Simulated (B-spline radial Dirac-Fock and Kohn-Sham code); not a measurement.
## Binding energies of Br²⁺

System: bromine as Br²⁺, [Ar] 3d10 4s2 4p3, inside a Watson sphere of charge -2 and radius 2.4 Å (a model of the Madelung potential; inside it an electron's potential energy is raised by 12.0 eV); nuclear rms radius 4.1629 fm (A = 79).

Input file task.json (cfg lists n, l and occupation; rrms is the nuclear radius in fm):

```json
{"items": [{
  "Z": 35,
  "q": 2,
  "cfg": [[1, 0, 2], [2, 0, 2], [2, 1, 6], [3, 0, 2], [3, 1, 6], [3, 2, 10], [4, 0, 2], [4, 1, 3]],
  "A": 79,
  "rrms": 4.1629,
  "watson": [-2, 2.4],
  "do": ["binding"]
}]}
```

Command: `python xray_run.py task.json out`

Method: multi-electron Dirac-Fock with separately optimised hole states, Breit and Lamb-shift corrections added in first order. Computed with a radial finite-basis atomic code. The model has no electron correlation. Energies are counted from the vacuum level. Subshells whose hole state is unreliable or did not converge are left out.

All terms are in eV, carry their sign (relaxation lowers the binding energy) and add up to the binding energy; ⟨r⟩ is the mean radius of the orbital in the initial state.

| subshell | −ε (Koopmans) | relaxation | Gaunt | retardation | QED | binding energy | ⟨r⟩ (bohr) |
| --- | --- | --- | --- | --- | --- | --- | --- |
| 1s | 13578.0 | -51.32 | -21.63 | 1.49 | -9.83 | 13496.8 | 0.043 |
| 2s | 1838.9 | -25.20 | -1.59 | 0.06 | -1.08 | 1811.1 | 0.189 |
| 2p3/2 | 1602.4 | -27.17 | -2.10 | 0.36 | 0.02 | 1573.5 | 0.167 |
| 3s | 289.7 | -6.93 | -0.16 | 0.00 | -0.17 | 282.4 | 0.548 |
| 3p3/2 | 215.1 | -6.81 | -0.20 | 0.04 | 0.01 | 208.1 | 0.565 |
| 3d3/2 | 98.62 | -6.97 | -0.02 | 0.00 | 0.02 | 91.65 | 0.582 |
| 3d5/2 | 97.46 | -6.89 | 0.03 | 0.00 | 0.02 | 90.62 | 0.586 |
| 4s | 36.36 | -0.65 | -0.01 | 0.00 | -0.02 | 35.67 | 1.615 |
| 4p | 21.60 | -0.48 | -0.02 | 0.00 | 0.00 | 21.11 | 1.877 |

For the deepest level, K (1s), the Breit terms make up -0.149 % of the binding energy, QED -0.073 % and orbital relaxation -0.380 %.

Spin-orbit splittings: 3d 1.03 eV.
